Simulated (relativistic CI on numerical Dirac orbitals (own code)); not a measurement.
## Radial parameters of Rn LXI

Calculated at this level of theory: Dirac-Coulomb-Breit CI, orbitals from a KLI potential per configuration, model QED (radiative potential, 1s self-energy scaled to tabulated hydrogen-like ionisation energies), unscaled Slater integrals (own radial code, finite nucleus).

Slater integrals F^k, G^k are unscaled and averaged over j, outside the closed core [Ne]; ζ comes from projecting the Hamiltonian with its Breit term on Σ l·s of the shell.

- 3s2 3p6 3d8: F^2(3d,3d) = 710310, F^4(3d,3d) = 458510, ζ(3d) = 450130 cm⁻¹; <r>(3d) = 0.1435, <r^2>(3d) = 0.0239 (bohr units).
- 3s2 3p5 3d9: ζ(3p) = 3.5723e+06, F^2(3p,3d) = 618590, G^1(3p,3d) = 661560, G^3(3p,3d) = 439940, ζ(3d) = 447270 cm⁻¹; <r>(3p) = 0.1586, <r^2>(3p) = 0.02926, <r>(3d) = 0.1437, <r^2>(3d) = 0.02395 (bohr units).
- 3s2 3p4 3d10: F^2(3p,3p) = 611260, ζ(3p) = 3.5711e+06 cm⁻¹; <r>(3p) = 0.1587, <r^2>(3p) = 0.0293 (bohr units).

Task: Give the Racah parameters of the d shell in 3s2 3p6 3d8.

Result: B = F²/49 − 5F⁴/441 = 9298 cm⁻¹ and C = 35F⁴/441 = 36389 cm⁻¹.

Averages of the first 10 configurations, taken without configuration mixing, which lowers the lowest level and can move excited configurations by several eV; other configurations of the list can lie among them:

```
 Configuration  Parity  States  Average energy above the lowest level (eV)
   3s2 3p6 3d8    even      45                                       119.5
   3s2 3p5 3d9     odd      60                                       880.3
  3s2 3p4 3d10    even      15                                      1651.1
    3s 3p6 3d9    even      20                                      1627.4
      3p6 3d10    even       1                                      3148.6
   3s 3p5 3d10     odd      12                                      2386.1
3s2 3p6 3d7 4s    even     240                                      2599.8
3s2 3p6 3d7 4p     odd     720                                      2883.5
3s2 3p4 3d9 4s    even     300                                      4108.9
3s2 3p6 3d7 4d    even    1200                                      3172.6
```

Time and hardware: the calculation behind this needed 0.66 s on one thread (processor not recorded).
